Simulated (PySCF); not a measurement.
Geometry (Å), atoms numbered from 1 in this order:
```xyz
27

Al    1.155    0.289    0.770
C     0.998    0.132    2.725
H     1.413   -0.815    3.113
H    -0.049    0.203    3.067
H     1.550    0.940    3.236
C     2.872   -0.112   -0.094
H     3.621    0.665    0.141
H     2.800   -0.162   -1.193
H     3.303   -1.067    0.255
O     0.047    1.432   -0.001
C    -0.927    0.921   -0.855
C    -0.364    0.761   -2.271
C    -2.140    1.843   -0.860
C    -1.341   -0.453   -0.300
O    -0.129   -1.107    0.086
C    -0.276   -2.388    0.661
H     0.036    1.729   -2.607
H     0.462    0.034   -2.279
H    -1.132    0.428   -2.986
H    -1.844    2.824   -1.258
H    -2.502    1.992    0.168
H    -2.961    1.447   -1.478
H    -1.865   -1.079   -1.041
H    -1.977   -0.335    0.596
H     0.728   -2.756    0.909
H    -0.747   -3.074   -0.061
H    -0.885   -2.338    1.578
```

PySCF 2.14 calculation with NMR shieldings at B3LYP/pcSseg-1 (pcSseg-2 on Al)/GIAO and PBE0-D3(BJ)/def2-SVP structure; one conformer, averaged over atoms made equivalent by symmetry, fast rotation or ring inversion, in vacuum, non-relativistic.

References, each an isolated molecule treated in the same way: TMS for $^{13}$C, $^{1}$H; $^{27}$Al against [Al(H2O)6]3+; $^{17}$O vs H2O.

| atoms | nucleus | count | δ (ppm) |
| --- | --- | --- | --- |
| H3/H4/H5/H7/H8/H9 | $^{1}$H | 6 | -0.82 |
| C11 | $^{13}$C | 1 | ? |
| C12/C13 | $^{13}$C | 2 | 30.8 |
| O10 | $^{17}$O | 1 | 99.5 |
| C16 | $^{13}$C | 1 | 58.8 |
| C2/C6 | $^{13}$C | 2 | -12.9 |
| H23/H24 | $^{1}$H | 2 | ? |
| H25/H26/H27 | $^{1}$H | 3 | ? |
| C14 | $^{13}$C | 1 | ? |
| Al1 | $^{27}$Al | 1 | 183.9 |
| O15 | $^{17}$O | 1 | 33.9 |
| H17/H18/H19/H20/H21/H22 | $^{1}$H | 6 | 1.21 |

Fill in the missing shifts.

Answers


- C14: 88.0 ppm, carbon bonded to C, O, 2 H
- C11: 71.5 ppm, carbon bonded to 3 C, O
- H25/H26/H27: 3.51 ppm, hydrogen on a carbon bonded to O
- H23/H24: 3.21 ppm, hydrogen on a carbon bonded to C, O

Shifts are as computed, not scaled to solution data. Of 1328 compounds with measured shifts, 309 miss one by over three times the rms of a fit or turn the order of signals round; such compounds aren't used in these exercises. Signals without a measured value on file couldn't be tested in this way. Experimental scales use liquid or dissolved standards, which lie at an offset from isolated H2O (liquid H2O: subtract about 36 ppm).

Timing: the B3LYP/pcSseg-1 Al:pcSseg-2 NMR shielding run behind this (27 atoms in its input) took 53 s of wall time on 2 threads of Intel Xeon Platinum 8259CL, with a peak memory of 2.2 GiB. The host was shared with other jobs.
